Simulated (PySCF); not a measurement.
PBE against PBE0 for molecules with a metal or metalloid centre: dipole moment.

Values in D, from PySCF. Where two bases are given, the first is that of PBE. PBE0 is a level with its own limits.

| system | basis | PBE | PBE0 | PBE − PBE0 |
|---|---|---|---|---|
| C[SiH](C)N[SiH3] singlet | def2-TZVP | 0.98 | 0.94 | 0.04 |
| O[Si](O)(O)[Ge]([Cl])([Cl])[Cl] singlet | def2-TZVP | 1.77 | 1.62 | 0.15 |
| Ga2(mu-NH2)2(Me)4 singlet | def2-SVP | 0.00 | 0.00 | 0.00 |
| C[SiH2]c1ccc([Si](Cl)(Cl)Cl)cc1 singlet | def2-SVP | 2.08 | 2.24 | -0.15 |
| Si(OH)2(OMe)(Ph) singlet | def2-SVP | 1.26 | 1.43 | -0.16 |
| C[Si](O)(O)C[CH2][GeH3] singlet | def2-SVP | 2.27 | 2.26 | 0.01 |
| N[SiH2][SiH2][SiH2]N singlet | def2-TZVP | 2.18 | 2.20 | -0.01 |
| Si(CF3)2(Cl)(Me) singlet | def2-TZVP | 2.46 | 2.65 | -0.19 |
| C[SiH](C)[Si](O)(O)O singlet | def2-SVP | 0.49 | 0.55 | -0.05 |
| F[SiH2][Si](Cl)(Cl)Cl singlet | def2-TZVP | 1.25 | 1.37 | -0.12 |
| Sn(H)(F) singlet | def2-TZVP | 2.67 | 2.86 | -0.19 |
| Sn(OMe)3(OSiH3) singlet | def2-SVP | 0.33 | 0.53 | -0.21 |
| Te(OMe)(SiH3) singlet | def2-TZVP | 1.14 | 1.29 | -0.14 |
| Bi(F)2(Me) singlet | def2-TZVP | 4.26 | 4.57 | -0.31 |
| Si(CF3)(Cl)(F)2 singlet | def2-TZVP | 0.80 | 0.91 | -0.11 |
| B(H)(F)(OH) singlet | def2-TZVP | 2.34 | 2.46 | -0.12 |
| O[Si](O)(O)S[SiH3] singlet | def2-TZVP | 1.03 | 0.94 | 0.09 |
| Ti(I)4 singlet | def2-TZVP | 0.00 | 0.00 | 0.00 |
| OB(O)[SiH2]Cl singlet | def2-TZVP | 2.01 | 2.20 | -0.19 |
| Al(OAc)(OH)2 singlet | def2-TZVP | 2.76 | 2.93 | -0.18 |
| F[SiH2][SiH2][SiH2]Cl singlet | def2-TZVP | 1.40 | 1.54 | -0.14 |
| F[SiH](F)[SiH2][GeH3] singlet | def2-TZVP | 1.68 | 1.83 | -0.15 |
| Cd(OH)(SiMe3) singlet | def2-TZVP | 2.27 | 2.71 | -0.43 |
| Ge(H)(F)2(Et) singlet | def2-TZVP | 3.06 | 3.21 | -0.15 |

### Question
What do these rows say about the size and sign of the difference from PBE0?

### Answer
The mean difference from PBE0 is -0.11 D (median -0.14) and the mean absolute one 0.14 D (median 0.15); PBE lies above in 4 and below in 20 of 24 cases. It is closest for Ga2(mu-NH2)2(Me)4 singlet (0.00), Ti(I)4 singlet (0.00), C[Si](O)(O)C[CH2][GeH3] singlet (0.01) and furthest off for Cd(OH)(SiMe3) singlet (-0.43), Bi(F)2(Me) singlet (-0.31), Sn(OMe)3(OSiH3) singlet (-0.21).
